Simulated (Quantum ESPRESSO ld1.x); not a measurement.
Results of a calculation; reference values are marked as such.
Charge is removed step by step from the 5f (averaged over the sub-levels emptied) level of Md2+, starting from [Rn] 5f13. Code: ld1.x of Quantum ESPRESSO 7.5. Model: Dirac Kohn-Sham, PW91, spin-unpolarised, spherical densities, point nucleus; open shells are shared between the two j in proportion to 2j + 1.

removed (e)  E - E(0) (eV)  eigenvalue (eV)  E minus straight line (eV)
0                    0.000          -20.148                       0.000
0.2                  4.320          -23.069                      -1.213
0.4                  9.233          -26.067                      -1.834
0.6                 14.752          -29.137                      -1.848
0.8                 20.892          -32.275                      -1.241
1                   27.666          -35.478                       0.000

Removing the whole electron costs 27.666 eV by Delta-SCF, against 20.148 eV from minus the eigenvalue at the starting occupation. Integrating minus the eigenvalue over the occupation (Janak's theorem) gives 27.672 eV. The mean slope of the eigenvalue, de/dn, is 15.3 eV per electron. Ionisation energy of Md2+ in the NIST Atomic Spectra Database: 24.3 eV (semi-empirical).

Beside tabulated values, note that spin-unpolarised runs miss the spin-polarisation part of the exchange energy of open shells.

Timing: 6 timed runs behind this needed 1.7 to 2.4 s of wall time each (median 2 s), on one thread (processor not recorded).
